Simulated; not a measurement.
Calculated with an electronic-structure code (gas phase, PBE0-D4/def2-TZVP geometries, no zero-point term in ΔE). CBS: MP2 limit from def2 TZ/QZ plus the TZ coupled-cluster correction, frozen cores. Functionals use def2-TZVPP. B3LYP here is the variant with VWN-RPA as its local correlation; programs differ in this. One conformer a species, not always the lowest.

`C[O][Al]([CH3])[SiH3]` + `CN[SiH3]` → `C[NH][Al]([CH3])[SiH3]` + `CO[SiH3]`  (redistribution)

```
             level  ΔE (kJ/mol)  difference from CCSD(T)/CBS
            PBE-D4          1.2                          2.7
         r2SCAN-D4          0.0                          1.5
           PBE0-D4          1.4                          2.9
          B3LYP-D4          0.9                          2.4
           ωB97X-V          0.9                          2.4
           ωB97M-V          0.7                          2.2
            B2PLYP          0.4                          1.9
               PBE          1.7                          3.2
            r2SCAN          0.3                          1.8
              PBE0          1.9                          3.4
             B3LYP          1.8                          3.3
     HF/def2-TZVPP          0.9                          2.4
    MP2/def2-TZVPP         -1.6                         -0.1
SCS-MP2/def2-TZVPP         -1.9                         -0.4
   CCSD/def2-TZVPP         -1.1                          0.4
CCSD(T)/def2-TZVPP         -1.9                         -0.4
     HF/def2-QZVPP          0.8                          2.3
    MP2/def2-QZVPP         -1.4                          0.1
SCS-MP2/def2-QZVPP         -1.6                         -0.1
      HF/CBS(def2)          0.8                          2.3
     MP2/CBS(def2)         -1.2                          0.3
    CCSD/CBS(def2)         -0.7                          0.8
       CCSD(T)/CBS         -1.5                            0
```

Largest T1 diagnostic among the species: 0.013.

CCSD(T)/CBS has its own doubt, a few kJ/mol and more with outer-core shells, so smaller differences from it don't rank the levels.

Wall-clock times of runs on species here (9 to 15 atoms): PBE-D4/def2-TZVPP single point (4 runs), 2.4 to 4.6 s each; r2SCAN-D4/def2-TZVPP single point (4 runs), 4.3 to 7.5 s each; B97M-V/def2-TZVPP single point (3 runs), 8.5 to 11 s each; wB97M-V/def2-TZVPP single point (4 runs), 10 to 19 s each; PBE0-D4/def2-TZVP relaxation (4 runs), 15 s to 2.7 min each; CCSD(T)/def2-TZVPP single point (4 runs), 40 s to 23 min each. They ran on 2 to 4 threads of Arm Neoverse V1 or Intel Xeon Platinum 8259CL (where recorded). Some hosts were shared with other jobs. The program was a development build.
